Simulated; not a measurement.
The gradient vanishes at this geometry of Se2Br2 (point group C2v).

```xyz
4

Se    -1.1213     0.0000    -1.2413
Se    -1.1213     0.0000     1.2413
Br     1.1213     0.0000    -1.7883
Br     1.1213     0.0000     1.7883
```
Charge 0, spin multiplicity 1.

Task: Minimum or saddle, according to PBE-D3(BJ)/def2-TZVP, restricted?

Result: First-order saddle, 91i cm⁻¹. Vibrational wavenumbers (cm⁻¹): 91i, 75, 120, 223, 305, 307. The lowest imaginary mode moves mainly Se1, Se2, Br3, Br4. Stepping along it and relaxing lowers the energy by 76.7 kJ/mol: the network is kept, and the end is a twisted (dihedral 88°) chain Br–Se–Se–Br, SMILES Br[Se][Se]Br (that point against this one: Se–Se 2.24 against 2.48 Å; Br–Se 2.39 against 2.31 Å; Br–Se–Se–Br torsions 88° against 0°), and the point group is then C2 (minimum). The finite-difference Hessian keeps the D3 coordination weights fixed.
